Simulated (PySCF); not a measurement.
**Nonlinear optical response: `InChI=1S/C8H11N/c1-7(2)8-5-3-4-6-9-8/h3-7H,1-2H3`**

Geometry:
```
atom   x (Å)   y (Å)   z (Å)
  C1  -1.925   0.040   1.278
  C2  -1.453  -0.185  -0.157
  C3  -2.153   0.764  -1.128
  C4   0.047  -0.017  -0.249
  C5   0.881  -1.069  -0.644
  C6   2.255  -0.855  -0.710
  C7   2.754   0.402  -0.379
  C8   1.843   1.387   0.003
  N9   0.533   1.187   0.067
 H10  -3.018  -0.066   1.354
 H11  -1.461  -0.678   1.971
 H12  -1.648   1.053   1.606
 H13  -1.687  -1.224  -0.447
 H14  -1.853   0.567  -2.169
 H15  -3.247   0.659  -1.061
 H16  -1.885   1.804  -0.890
 H17   0.451  -2.041  -0.896
 H18   2.927  -1.660  -1.016
 H19   3.824   0.619  -0.415
 H20   2.198   2.389   0.272
```

Method used: quadratic response CAM-B3LYP/aug-cc-pVDZ first hyperpolarisability, Taylor convention, gas phase in PySCF. Geometry: PBE0-D3(BJ)/def2-SVP.

Question: Give β for the processes computed.

Answer: In 10⁻³⁰ esu, Taylor convention; the vector part is βᵢ = ⅓ Σⱼ (βᵢⱼⱼ + βⱼᵢⱼ + βⱼⱼᵢ); β∥ is 3/5 of the vector part along the dipole, the dipole points from − to +:
| process | λ (nm) | β vector norm | β∥ | β HRS | depolarisation ratio |
| --- | --- | --- | --- | --- | --- |
| static β(0;0,0) | ∞ | 0.76 | -0.22 | 0.31 | 5.42 |
| second harmonic β(−2ω;ω,ω) | 1907 | 0.81 | -0.23 | 0.33 | 5.52 |
| Pockels β(−ω;ω,0) | 1907 | 0.78 | -0.22 | – | – |
| second harmonic β(−2ω;ω,ω) | 1064 | 0.94 | -0.27 | 0.38 | 5.77 |
| Pockels β(−ω;ω,0) | 1064 | 0.82 | -0.23 | – | – |

Question: Which lowest excitations, dipole and polarisabilities go with it?

Answer: S1 5.04 eV (f = 0.004); S2 5.45 eV (f = 0.064); S3 5.45 eV (f = 0.000); dipole 1.83 D; isotropic α 101.9 au static, 102.2 au at 1907 nm, 103.0 au at 1064 nm, 103.2 au at 953.5 nm, 106.5 au at 532 nm.

Time and hardware: the PySCF run behind this (20 atoms in its input) took 88 s (wall time) on one thread of Arm Neoverse V2, with a peak memory of 1.4 GiB. The host was shared, so the time is rough.
